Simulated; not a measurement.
Values are calculated unless marked as measured or tabulated.
These are the eigenvalues of the occupied orbitals of an atom or ion with whole-number occupations (eV). Code: a radial shooting solver on a logarithmic mesh with Libxc functionals. Model: Dirac Kohn-Sham, BLYP, spin-unpolarised, spherical densities, point nucleus.

1s1/2: -93132.41
2s1/2: -16800.63
2p1/2: -16147.43
2p3/2: -13689.73
3s1/2: -4083.812
3p1/2: -3788.873
3p3/2: -3236.695
3d3/2: -2756.031
3d5/2: -2639.466
4s1/2: -956.6972
4p1/2: -827.9774
4p3/2: -690.9516
4d3/2: -482.2755
4d5/2: -456.7204
4f5/2: -185.2921
5s1/2: -180.8340
4f7/2: -179.3137
5p1/2: -135.5147
5p3/2: -108.2827
5d3/2: -44.4995
5d5/2: -41.0319
6s1/2: -25.4296
6p1/2: -15.4338
6p3/2: -12.5336

Which element is it, and in what charge state? The configuration may be excited. Open shells, if any, fill j = l - 1/2 first.

Answer. Z = 84, polonium, charge +1: Po+ in [Xe] 4f14 5d10 6s1 6p4. The list shows which subshells hold electrons but not how many an open one holds; the 1s level, -3422.6 hartree, gives Z - s = 82.7 by -(Z - s)^2/2, which with screening and relativity narrows Z to a few neighbours, and the depths of the outer levels then fix element, charge and occupations together.

Timing: the run behind this took 0.21 s on one thread (processor not recorded).
